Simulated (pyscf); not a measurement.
PySCF, gas phase, ωB97X-D3(BJ)/def2-SVP geometries.

### Question
PBE/def2-TZVP puts the barrier of •O–SiH₂–O–SiH₂–CH(F)–F (SMILES [O][SiH2]O[SiH2]C(F)F) → H₄O₂Si₂ (SMILES O1[SiH2]O[SiH2]1) + F–CH•–F (SMILES F[CH]F) (ring closure with loss of a group; doublet surface; C–Si broken, O–Si formed) at 3.5 kcal/mol and the reaction energy at -18.9 kcal/mol, from the reactant's lowest minimum found. What do r²SCAN/def2-TZVP, PBE0-D3(BJ)/def2-TZVP, ωB97M-D3(BJ)/def2-TZVP give on the same structures?

### Answer
r²SCAN: ΔE‡ = 8.0 kcal/mol, ΔE = -18.4 kcal/mol; PBE0-D3(BJ): ΔE‡ = 9.5 kcal/mol, ΔE = -17.2 kcal/mol; ωB97M-D3(BJ): ΔE‡ = 13.1 kcal/mol, ΔE = -16.8 kcal/mol. PBE's barrier lies under all of them, by 4.5 to 9.6 kcal/mol. Its reaction energy lies under all of them, by 0.5 to 2.1 kcal/mol. Low barriers are usual for a GGA, whose delocalisation error favours stretched bonds. On the product side the descent ends in a complex of the two products (not fully relaxed), 3.8 kcal/mol under the separated species and 32.7 kcal/mol under the saddle at ωB97X-D3(BJ)/def2-TZVP. cyclic H₄O₂Si₂ (SMILES O1[SiH2]O[SiH2]1) is a four-membered ring closed by Si–O bonds; its two Si atoms sit close across the ring without a regular bond. This is the saddle that the search found; another between the same sides may lie lower.
